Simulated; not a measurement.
Problem. The lawrencium ion Lr53+, configuration [Kr] 4d10 4f3 5f1 (not the ground configuration). All-electron calculation, scalar-relativistic Kohn-Sham, PBE, spin-unpolarised, spherical densities, finite nucleus; Fermi nuclear charge, rms radius 5.95 fm (estimated from 0.836 A^(1/3) + 0.57 fm). Program: a radial shooting solver on a logarithmic mesh with Libxc functionals. Some entries of the table are withheld. Estimate them.

orbital,occ.,eigenvalue (eV),<r^2> (bohr^2)
1s,2,-156389.5,0.0001869
2s,2,-32717.92,0.002747
2p,6,-26464.08,0.002639
3s,2,-10452.86,0.01749
3p,6,-8750.295,0.01966
3d,10,-7542.981,(1)
4s,2,-4498.353,0.07281
4p,6,-3904.108,0.08493
4d,10,-3429.687,0.08673
4f,3,-3011.631,0.07291
5f,1,(2),0.2790

Solution. 
(1) 3d <r^2> (bohr^2): 0.01649
(2) 5f eigenvalue (eV): -1800.175

The run behind this needed 0.12 s on one thread (processor not recorded).
